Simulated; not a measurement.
Correlation energies from several functionals, in hartree. Species: Sn3+ [Kr] 4d10 5s1; Ca [Ar] 4s2; Yb60+ [Ne]; Mn [Ar] 3d5 4s2; C2+ [He] 2s2. Calculated with a radial shooting solver on a logarithmic mesh with Libxc functionals: non-relativistic Kohn-Sham, r2SCAN, spin-polarised, spherical densities, point nucleus; meta-GGA in the generalised Kohn-Sham scheme. Every spin shell is full or empty, so the densities are truly spherical. Functionals are evaluated on that one density, not self-consistently.

\begin{tabular}{lrrrrr}
functional & Sn3+ & Ca & Yb60+ & Mn & C2+ \\ \hline
PW92 & -4.6210 & -1.5758 & -1.4091 & -2.0520 & -0.27396 \\
PZ & -4.6186 & -1.5733 & -1.4158 & -2.0411 & -0.27371 \\
Wigner & -2.5169 & -1.0187 & -0.55961 & -1.2113 & -0.19951 \\
PBE & -2.5695 & -0.77471 & -0.44894 & -1.0429 & -0.096318 \\
LYP & -2.4344 & -0.83116 & -0.49853 & -1.0837 & -0.11431 \\
P86 & -2.9060 & -0.88953 & -0.91756 & -1.1918 & -0.10826 \\
OP (B88) & -2.3729 & -0.79599 & -0.52117 & -1.0363 & -0.12170 \\
TPSS & -2.5700 & -0.78014 & -0.45305 & -1.0472 & -0.097988 \\
revTPSS & -2.5976 & -0.79990 & -0.45826 & -1.0689 & -0.10299 \\
SCAN & -2.5517 & -0.77112 & -0.44127 & -1.0570 & -0.095894 \\
B95 & -3.1448 & -0.91184 & -0.76794 & -1.2334 & -0.11666 \\
\end{tabular}

Time and hardware: 5 timed runs behind this needed 0.08 to 0.22 s of wall time each (median 0.16 s), on one thread (processor not recorded).
